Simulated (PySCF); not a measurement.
Cost against size for one kind of job: PySCF 2.14.0, density-fitted response routines, GIAO PBE0/pcSseg-1 NMR shielding, non-relativistic, gas phase; work: shieldings, charges and field gradients. Hardware: one thread of an Arm Neoverse V1, no GPU, on a shared host. The host was shared with other jobs, so the times are rough.

```csv
species (SMILES),atoms,electrons,basis functions,SCF cycles,wall time
[CH3][Al]([CH3])[CH3],13,40,120,10,8.6 s
CC(=O)/C=C/Cl,11,54,134,14,11 s
C/C=C\CC(F)F,15,56,159,14,23 s
CCOC[NH2+]C,18,50,162,12,17 s
C[C@@H]1CO[C@@H](C#N)CO1,18,68,198,14,33 s
C=CC1=C(OC(F)(F)F)C1=C,16,82,212,15,36 s
C/C=N\N([SiH3])CCC,22,72,213,14,40 s
CC/C(C)=N\N(C)[SiH3],22,72,213,14,?
C=C[Si@@](Cl)(Br)[C@H](Cl)CC,18,122,243,12,?
```

Task: Estimate the withheld figures.

Result: `CC/C(C)=N\N(C)[SiH3]`: 42 s; `C=C[Si@@](Cl)(Br)[C@H](Cl)CC`: 69 s.

Task: With all rows, how does the wall time grow with the number of basis functions N?

Result: A straight line through log(time) against log(N) has slope 2.8 between N = 120 and 243, and the rows scatter about it by a factor of about 1.1 (standard error of the fit). This is a fit to these rows, whose iteration counts differ, not the method's formal scaling.

Task: Which species took longest, and how many times the shortest run?

Result: `C=C[Si@@](Cl)(Br)[C@H](Cl)CC`, at 69 s: about 8 times the shortest (8.6 s).
